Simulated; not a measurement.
All-electron atom: Fr LXXIV in [Ne] 3s2 3p2. Method: scalar-relativistic Kohn-Sham, r2SCAN, spin-polarised, spherical densities, finite nucleus; open shells are filled with parallel spins first (spin-orbit coupling, left out, can overturn this in heavy ions); meta-GGA in the generalised Kohn-Sham scheme; Fermi nuclear charge, rms radius 5.6951 fm; computed with a radial shooting solver on a logarithmic mesh with Libxc functionals. Some entries of the table are withheld. Estimate them.

| orbital | occ. | eigenvalue (hartree) | <r> (bohr) | <1/r> (bohr^-1) |
|---|---|---|---|---|
| 1s up | 1 | -3973.676 | 0.01480 | 111.4 |
| 1s down | 1 | -3973.125 | 0.01479 | 111.4 |
| 2s up | 1 | -918.3911 | 0.06152 | 26.54 |
| 2s down | 1 | -918.1450 | 0.06151 | 26.54 |
| 2p up | 3 | -814.1975 | 0.05636 | 22.77 |
| 2p down | 3 | -813.7353 | 0.05636 | 22.76 |
| 3s up | 1 | -371.5289 | (1) | 10.60 |
| 3s down | 1 | -369.8790 | (2) | 10.59 |
| 3p up | 2 | -341.1067 | 0.1491 | 9.532 |
| 3p down | 0 | -339.4906 | 0.1492 | 9.524 |

Answer. 
(1) 3s up <r> (bohr): 0.1493
(2) 3s down <r> (bohr): 0.1494

The calculation behind this took 0.09 s on one thread (processor not recorded).
